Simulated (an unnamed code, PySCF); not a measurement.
Al(H)2(OH)(HOMe) (CH7AlO2), SMILES CO.[OH][AlH2] (of its parts, which are bonded in the computed structure), neutral, multiplicity 1. Atoms are numbered in the order given.

```xyz
11

Al    -1.0804    -0.0065    -0.4327
H     -2.2443    -0.3429     0.6064
H     -1.1155    -0.6598    -1.8907
O     -0.3264     1.5568    -0.2650
H     -0.7529     2.2835     0.1970
C      1.6768    -0.4477     0.8031
O      0.5143    -1.0357     0.1886
H      1.9352    -0.9978     1.7200
H      1.4020     0.5906     1.0207
H      2.5221    -0.4524     0.0994
H      0.7336    -1.8188    -0.3348
```
Charge 0, spin multiplicity 1.

Geometry: B3LYP-D3(BJ)/def2-SVP. The structure was generated by enumeration; whether it is a known compound was not checked.

Vertical ionisation energy (IE) and electron affinity (EA) in eV. Rows of orbital energies are one-electron estimates. Where ΔSCF, EOM or ADC give a negative EA the extra electron is unbound and the value depends on the basis.

| level | IE | EA |
|---|---|---|
| −ε(HOMO), −ε(LUMO), PBE0/def2-TZVP (PySCF) | 7.16 | 0.03 |
| −ε(HOMO), −ε(LUMO), PBE/def2-TZVP (PySCF) | 5.83 | 0.93 |
| ΔSCF, PBE0/def2-SVPD (unnamed code), final states of multiplicity 2 and 2 | 9.44 | -0.95 |
| ΔSCF, PBE/def2-SVPD (unnamed code), final states of multiplicity 2 and 2 | 9.04 | -0.79 |

Task: What vertical singlet–triplet gap does ΔSCF give with PBE0/def2-SVPD (unnamed code) and with PBE/def2-SVPD (unnamed code)? (An estimate is asked for; the answer gives what the named calculation found.)

Result: 5.82 and 5.25 eV (triplet above singlet where positive).
